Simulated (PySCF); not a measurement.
# Two-component Hartree-Fock for Ra²⁺ (radium, charge +2)

Start: [Rn]. Calculated with PySCF 2.14 in dyall-v3z with one added diffuse shell each of s, p, d, f type (34s30p20d14f, 322 functions): generalised Hartree-Fock with the X2C-1e Hamiltonian and a Gaussian nucleus; spin-orbit coupling (SO) screened by Boettger's factors.

```
spinor shell  electrons  ε, screened SO (eV)  weight of nominal j (screened SO)  rms radius, screened SO (bohr)
       1s1/2          2            -104500.3                              1.000                          0.0163
       2s1/2          2             -19379.1                              1.000                          0.0661
       2p1/2          2             -18636.3                              1.000                          0.0556
       2p3/2          4             -15556.7                              1.000                          0.0646
       3s1/2          2              -4895.9                              1.000                           0.168
       3p1/2          2              -4559.7                              1.000                           0.160
       3p3/2          4              -3849.6                              1.000                           0.178
       3d3/2          4              -3313.2                              1.000                           0.155
       3d5/2          6              -3165.8                              1.000                           0.160
       4s1/2          2              -1253.7                              1.000                           0.365
       4p1/2          2              -1103.1                              1.000                           0.366
       4p3/2          4              -919.74                              1.000                           0.402
       4d3/2          4              -676.74                              1.000                           0.405
       4d5/2          6              -641.81                              1.000                           0.416
       4f5/2          6              -321.16                              1.000                           0.417
       4f7/2          8              -312.62                              1.000                           0.422
       5s1/2          2              -283.77                              1.000                           0.780
       5p1/2          2              -225.32                              1.000                           0.820
       5p3/2          4              -185.13                              1.000                           0.901
       5d3/2          4              -96.824                              1.000                            1.04
       5d5/2          6              -90.807                              1.000                            1.08
       6s1/2          2              -55.828                              1.000                            1.80
       6p1/2          2              -38.194                              1.000                            2.02
       6p3/2          4              -31.728                              1.000                            2.26
```

| quantity | screened SO |
| --- | --- |
| E (hartree) | -25014.45273 |
| M_J | 0 |
| ⟨J²⟩ | 0.000 |
| ⟨L²⟩ | 0.339 |
| ⟨S²⟩ | 0.339 |

Breit and QED terms are absent; they matter most for the inner s and p1/2 levels.

Densities and radii are taken from the X2C orbitals without a picture-change correction, which distorts them close to the nucleus.

The PySCF run behind this took 60 s (wall time) on 8 threads of Intel Xeon Platinum 8259CL. The host was shared with other jobs. Work shared with other runs, such as the integrals, isn't counted.
